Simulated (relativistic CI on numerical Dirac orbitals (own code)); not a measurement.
## Am VIII: q coefficients

Computed by Dirac-Coulomb-Breit CI, KLI orbitals optimised for each configuration, derivatives by finite differences, unscaled Slater integrals, QED left out (own radial code, finite nucleus).

Configuration list (outside the closed core [Xe] 4f14 5d10): 5f3 6s2 6p5, 5f2 6s2 6p6, 5f3 6s 6p6, 5f 6s2 6p6 6d, 5f2 6s2 6p5 7s, 5f 6s2 6p6 7s, 5f 6s2 6p5 6d 7s, 5f 6s2 6p6 7p. The list is cut by size and lacks configurations that can hold low levels.

With x = (α/α₀)² − 1 an excitation energy changes as ω = ω₀ + qx; K = 2q/ω₀ is the relative enhancement. Terms are leading LS components, so labels can repeat.

Lowest level 5f2 6s2 6p6 3H_4.

```
           Level  ω₀ (cm⁻¹)  q (cm⁻¹)      K
5f2 6s2 6p6 3F_2     6450.5      1186  0.368
5f2 6s2 6p6 3H_5    10608.5      8941   1.69
5f2 6s2 6p6 3F_3    14808.1      9191   1.24
5f2 6s2 6p6 3F_4    15530.8      8689   1.12
5f2 6s2 6p6 3H_6    19583.6     14620   1.49
5f2 6s2 6p6 3P_0    25139.4      7250  0.577
5f2 6s2 6p6 1D_2    25390.8     10820  0.852
5f2 6s2 6p6 3F_4    27834.3     17940   1.29
5f2 6s2 6p6 3P_1    29808.7     12870  0.863
5f2 6s2 6p6 1I_6    34667.1     13170   0.76
5f2 6s2 6p6 3P_2    38686.2     20730   1.07
5f3 6s2 6p5 5H_3    40642.5     76880   3.78
5f3 6s2 6p5 5H_4    44034.3     77150    3.5
5f3 6s2 6p5 5I_5    48832.6     78530   3.22
5f3 6s2 6p5 5K_6    51638.0     77140   2.99
5f3 6s2 6p5 5F_1    54022.9     76430   2.83
5f3 6s2 6p5 3I_5    54739.3     81100   2.96
5f3 6s2 6p5 5F_2    56487.3     79230   2.81
5f3 6s2 6p5 5K_7    56662.4     83520   2.95
5f3 6s2 6p5 3H_4    56931.8     80850   2.84
5f3 6s2 6p5 5H_6    57063.2     84340   2.96
5f3 6s2 6p5 5F_3    58813.1     80190   2.73
5f3 6s2 6p5 5K_8    61393.3     87670   2.86
```

At this charge configurations can still be misplaced by up to about 7 % of their energy. Terms inside the open d or f shell come out 10 to 20 % too wide with unscaled integrals. Levels and lines within the n = 5 or 6 shells can be off by up to 10 % or somewhat more, and those that change n by about 2 %, since core polarisation is missing. Levels that differ in their count of f electrons can be misplaced by several ten thousand cm⁻¹, since the correlation energy of f electrons is missing or only estimated; rates across such gaps can be off by orders of magnitude.
